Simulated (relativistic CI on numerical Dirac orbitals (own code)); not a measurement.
## Radial parameters of Cf70+

Computed by Dirac-Coulomb-Breit CI, separate exchange-only KLI orbitals for each configuration, model QED, unscaled Slater integrals (own radial code, finite nucleus).

Slater integrals F^k, G^k are unscaled and averaged over j, outside the closed core [Ne]; ζ comes from projecting the Hamiltonian with its Breit term on Σ l·s of the shell.

- 3s2 3p6 3d9 4s: ζ(3d) = 819210, G^2(3d,4s) = 95587 cm⁻¹; <r>(3d) = 0.1229, <r^2>(3d) = 0.01752, <r>(4s) = 0.2563, <r^2>(4s) = 0.07423 (bohr units).
- 3s2 3p6 3d9 4p: ζ(3d) = 819370, F^2(3d,4p) = 281590, G^1(3d,4p) = 90080, G^3(3d,4p) = 92060, ζ(4p) = 2.4967e+06 cm⁻¹; <r>(3d) = 0.1229, <r^2>(3d) = 0.01752, <r>(4p) = 0.2669, <r^2>(4p) = 0.08116 (bohr units).
- 3s2 3p6 3d9 4d: ζ(3d) = 819170, F^2(3d,4d) = 300270, F^4(3d,4d) = 155070, G^0(3d,4d) = 92723, G^2(3d,4d) = 121220, G^4(3d,4d) = 96652, ζ(4d) = 299290 cm⁻¹; <r>(3d) = 0.1229, <r^2>(3d) = 0.01753, <r>(4d) = 0.2637, <r^2>(4d) = 0.0798 (bohr units).

Averages of the first 10 configurations, taken without configuration mixing, which lowers the lowest level and can move excited configurations by several eV; other configurations of the list can lie among them:

| Configuration | Parity | States | Average energy above the lowest level (eV) |
| --- | --- | --- | --- |
| 3s2 3p6 3d10 | even | 1 | 0.5 |
| 3s2 3p6 3d9 4s | even | 20 | 3189.4 |
| 3s2 3p6 3d9 4p | odd | 60 | 3661.6 |
| 3s2 3p6 3d9 4d | even | 100 | 4100.4 |
| 3s2 3p5 3d10 4s | odd | 12 | 4343.0 |
| 3s2 3p6 3d9 4f | odd | 140 | 4388.1 |
| 3s2 3p6 3d8 4s2 | even | 45 | 6430.1 |
| 3s2 3p5 3d10 4p | even | 36 | 4815.7 |
| 3s2 3p6 3d8 4s 4p | odd | 540 | 6893.3 |
| 3s2 3p5 3d10 4d | odd | 60 | 5253.4 |

The calculation behind this took 1.5 s on one thread (processor not recorded).
